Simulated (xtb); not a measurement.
BBr3 (SMILES BrB(Br)Br), singlet, at a GFN2-xTB geometry. Base run: GFN1-xTB run with xtb.

Input for xtb:
```
$ xtb mol.xyz --gfn 1 --chrg 0 --uhf 0 --json

# file mol.xyz
4

B      0.01808306    -0.01978242    -0.03760993
Br    -1.50731106    -1.11118164    -0.13755349
Br     0.01971195     1.66670358    -0.86448993
Br     1.48501581    -0.55269588     1.00741627
```

Variants of this job, named by their change:

| change | ΔE vs base (eV) | SCF cycles | dipole (D) |
|---|---|---|---|
| base | 0.00 | 9 | 0.13 |
| charge = 1; multiplicity = 2 | 15.82 | 11 | - |
| charge = -1; multiplicity = 2 | -3.41 | 7 | - |
| charge = 1; multiplicity = 4 | 20.75 | 11 | - |
| charge = 0; multiplicity = 5 | 10.57 | 9 | 0.06 |
| charge = 2; multiplicity = 1 | 39.68 | 12 | - |
| charge = 0; multiplicity = 3 | 4.59 | 10 | 0.06 |

All states are at the same geometry, so the differences are vertical. In GFN-xTB differences between charges lack an empirical shift and aren't ionisation energies, and spin states lack spin polarisation.
